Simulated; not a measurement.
Values are calculated unless marked as measured or tabulated.
Species: Fm+. Configuration: [Rn] 5f12 7s1.

Level of theory: Dirac Kohn-Sham, LDA (Slater exchange, Perdew-Wang correlation), spin-unpolarised, spherical densities, finite nucleus; open shells fill j = l - 1/2 first; Fermi nuclear charge, rms radius 5.89 fm (estimated from 0.836 A^(1/3) + 0.57 fm) (a radial shooting solver on a logarithmic mesh with Libxc functionals).

Energy parts (hartree):
total: -34864.0934
kinetic: 44851.1340
electron-nucleus: -92006.5630
Hartree: 12835.0755
exchange-correlation: -543.7399

Orbitals (lengths in bohr, moments of r in powers of bohr; r(max) is where P^2 peaks):
| orbital | occ. | eigenvalue (hartree) | r(max) | small-component weight |
|---|---|---|---|---|
| 1s1/2 | 2 | -5219.955 | 0.006928 | 1.55e-01 |
| 2s1/2 | 2 | -1007.468 | 0.04257 | 3.72e-02 |
| 2p1/2 | 2 | -976.1703 | 0.02952 | 3.75e-02 |
| 2p3/2 | 4 | -761.5519 | 0.03956 | 3.05e-02 |
| 3s1/2 | 2 | -261.0131 | 0.1208 | 1.29e-02 |
| 3p1/2 | 2 | -246.2954 | 0.1111 | 1.29e-02 |
| 3p3/2 | 4 | -195.7804 | 0.1308 | 1.08e-02 |
| 3d3/2 | 4 | -172.4564 | 0.09981 | 1.07e-02 |
| 3d5/2 | 6 | -162.7411 | 0.1049 | 1.03e-02 |
| 4s1/2 | 2 | -69.69094 | 0.2677 | 4.85e-03 |
| 4p1/2 | 2 | -62.81090 | 0.2627 | 4.75e-03 |
| 4p3/2 | 4 | -49.08904 | 0.3000 | 3.95e-03 |
| 4d3/2 | 4 | -38.17510 | 0.2865 | 3.73e-03 |
| 4d5/2 | 6 | -35.73808 | 0.2969 | 3.55e-03 |
| 4f5/2 | 6 | -21.34055 | 0.2474 | 3.21e-03 |
| 4f7/2 | 8 | -20.66350 | 0.2518 | 3.13e-03 |
| 5s1/2 | 2 | -16.17914 | 0.5441 | 1.69e-03 |
| 5p1/2 | 2 | -13.32257 | 0.5546 | 1.59e-03 |
| 5p3/2 | 4 | -9.74676 | 0.6292 | 1.28e-03 |
| 5d3/2 | 4 | -5.55676 | 0.6658 | 1.06e-03 |
| 5d5/2 | 6 | -5.02857 | 0.6892 | 9.94e-04 |
| 6s1/2 | 2 | -2.44630 | 1.143 | 4.04e-04 |
| 6p1/2 | 2 | -1.59859 | 1.237 | 3.22e-04 |
| 6p3/2 | 4 | -1.05837 | 1.462 | 2.17e-04 |
| 5f5/2 | 6 | -0.47433 | 0.8187 | 5.21e-04 |
| 5f7/2 | 6 | -0.40224 | 0.8367 | 4.89e-04 |
| 7s1/2 | 1 | -0.36272 | 3.007 | 4.85e-05 |
| 6d3/2 | 0 | -0.25544 | 2.144 | 6.95e-05 |
| 6d5/2 | 0 | -0.23252 | 2.308 | 5.88e-05 |
| 7p1/2 | 0 | -0.22844 | 3.709 | 3.06e-05 |
| 7p3/2 | 0 | -0.18381 | 4.407 | 2.37e-05 |
| 6f5/2 | 0 | -0.03737 | 10.49 | 2.38e-06 |
| 6f7/2 | 0 | -0.03729 | 10.55 | 2.49e-06 |

The highest occupied level is 7s1/2 at -9.870 eV. The electron density at the nucleus is 1.212e+07 e/bohr^3. Summed over all electrons, <r^2> = 66.99 bohr^2, which gives a Langevin (diamagnetic) susceptibility term of -53.1 x 10^-6 cm^3/mol. For comparison, the ionisation energy in NIST's Atomic Spectra Database is 12.4 eV (semi-empirical). In exact Kohn-Sham theory the highest level is minus the ionisation energy, but local and semilocal functionals leave it too shallow, through self-interaction and a potential that decays too fast; potentials with the right tail come closer. The density falls to 0.001 e/bohr^3 at r = 4.35 bohr.

Run on one thread of a shared host, so times are rough (Arm Neoverse V2): 0.22 s of CPU time, 0.22 s wall, 16 iterations on 2398 mesh points.

Beside tabulated values, note that spin-unpolarised runs miss the spin-polarisation part of the exchange energy of open shells.
